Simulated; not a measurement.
The numbers below are computed, except where a source is named.
All-electron atom: Po II in [Hg] 6p3. Code: a radial shooting solver on a logarithmic mesh with Libxc functionals. Model: non-relativistic Kohn-Sham, PBE, spin-polarised, spherical densities, point nucleus; open shells are filled with parallel spins first (spin-orbit coupling, left out, can overturn this in heavy ions); relativity is left out, which matters for an element this heavy.

Normalised radial functions P(r) = r R(r), r in bohr:

| r | 5p down | 5d up | 5d down |
|---|---|---|---|
| 0.0005988 | 0.0005 | 0.0000 | 0.0000 |
| 0.0008115 | 0.0009 | 0.0000 | 0.0000 |
| 0.0011 | 0.0016 | 0.0000 | 0.0000 |
| 0.001491 | 0.0028 | 0.0000 | 0.0000 |
| 0.00202 | 0.0051 | 0.0000 | 0.0000 |
| 0.002738 | 0.0090 | 0.0001 | 0.0001 |
| 0.003711 | 0.0159 | 0.0003 | 0.0003 |
| 0.005029 | 0.0277 | 0.0007 | 0.0007 |
| 0.00687 | 0.0477 | 0.0017 | 0.0017 |
| 0.009311 | 0.0788 | 0.0039 | 0.0039 |
| 0.01262 | 0.1251 | 0.0089 | 0.0089 |
| 0.0171 | 0.1879 | 0.0196 | 0.0197 |
| 0.02318 | 0.2603 | 0.0412 | 0.0414 |
| 0.03141 | 0.3186 | 0.0819 | 0.0824 |
| 0.04257 | 0.3160 | 0.1503 | 0.1511 |
| 0.0577 | 0.1933 | 0.2469 | 0.2482 |
| 0.07819 | -0.0699 | 0.3454 | 0.3472 |
| 0.106 | -0.3689 | 0.3745 | 0.3765 |
| 0.1436 | -0.4474 | 0.2350 | 0.2363 |
| 0.1946 | -0.0947 | -0.1028 | -0.1033 |
| 0.2638 | 0.4830 | -0.4662 | -0.4686 |
| 0.3575 | 0.6475 | -0.5183 | -0.5209 |
| 0.4845 | 0.0345 | -0.0799 | -0.0801 |
| 0.6567 | -0.8589 | 0.5982 | 0.6016 |
| 0.8971 | -1.2183 | 1.0353 | 1.0407 |
| 1.216 | -0.8751 | 0.9628 | 0.9661 |
| 1.648 | -0.3710 | 0.5983 | 0.5937 |
| 2.233 | -0.0911 | 0.2579 | 0.2481 |
| 3.027 | -0.0117 | 0.0728 | 0.0673 |
| 4.102 | -0.0007 | 0.0118 | 0.0107 |
| 5.559 | 0.0000 | 0.0009 | 0.0008 |
| 7.534 | 0.0000 | 0.0000 | 0.0000 |

5p down: eigenvalue -107.60 eV, 3 radial nodes at r = 0.0729, 0.205, 0.490 bohr, <r> = 0.960 bohr, 90 % of the charge inside 1.38 bohr. 5d up: eigenvalue -46.000 eV, 2 radial nodes at r = 0.180, 0.503 bohr, <r> = 1.16 bohr, 90 % of the charge inside 1.72 bohr. 5d down: eigenvalue -45.673 eV, 2 radial nodes at r = 0.180, 0.503 bohr, <r> = 1.15 bohr, 90 % of the charge inside 1.70 bohr.

The calculation behind this needed 0.29 s (wall time) on one thread (processor not recorded).
